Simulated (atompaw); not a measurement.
## Po (Z = 84): one change to a PAW (atompaw) potential, before and after

* Element: Po
* Generator: atompaw 4.2.0.5
* Type: PAW
* Functional: PBE
* Relativity: scalar-relativistic
* Frozen core: [Xe] 4f14
* Valence charge: 16
* Reference configuration: 5d10 6s2 6p4
* Partial waves: 6s (bound): rc 2.70 bohr; 6s channel at -0.85 Ry: rc 2.70 bohr; 6p (bound): rc 2.70 bohr; 6p channel at 0.15 Ry: rc 2.70 bohr; 5d (bound): rc 2.70 bohr; 5d channel at 1.75 Ry: rc 1.90 bohr
* Local potential: bessel scheme, radius 2.35 bohr
* Core correction: smooth core density matched at 2.55 bohr
* Augmentation charge: gaussian compensation charge, radius 2.15 bohr; PAW radius 2.70 bohr; waves and projectors: custom polynom vanderbiltortho

Change: all radii scaled by about 0.80 (s 2.16, p 2.16, d 2.16 bohr); local potential bessel scheme, radius 1.88 bohr; augmentation gaussian compensation charge, radius 1.72 bohr; PAW radius 2.16 bohr; waves and projectors: custom polynom vanderbiltortho; core correction smooth core density matched at 2.04 bohr.

Cutoffs: the cutoffs (Ry, on a coarse ladder) from which the occupation-weighted sum of valence levels, in a spherical-Bessel basis at the reference potential, stays within 10 and 1 mRy of its value at 400 Ry; they do not see the model core or the augmentation charge, which bear on the density cutoff.

What does the change do?

The potential gets harder (18 Ry and 30 Ry → 35 Ry and 55 Ry); neither file shows a bound ghost. A smaller radius makes the pseudo-wave follow the all-electron one further in, where it bends more sharply, so more plane waves are needed.

| quantity | base | changed |
| --- | --- | --- |
| cutoff, loose | 18 Ry | 35 Ry |
| cutoff, tight | 30 Ry | 55 Ry |
| loose cutoff by channel (10 mRy a level) | s 6 Ry, p 6 Ry, d 12 Ry | s 8 Ry, p 6 Ry, d 18 Ry |
| bound ghosts | none | none |
| lowest overlap eigenvalue by channel | s 0.28, p 0.46, d 1.00 | s 0.16, p 0.37, d 0.97 |

 The cutoffs see the waves, projectors and local potential, not the compensation charge or the core.

Time and hardware: of two timed runs behind this, the shorter took 6.6 s of wall time and the longer 6.7 s, on one thread (processor not recorded).
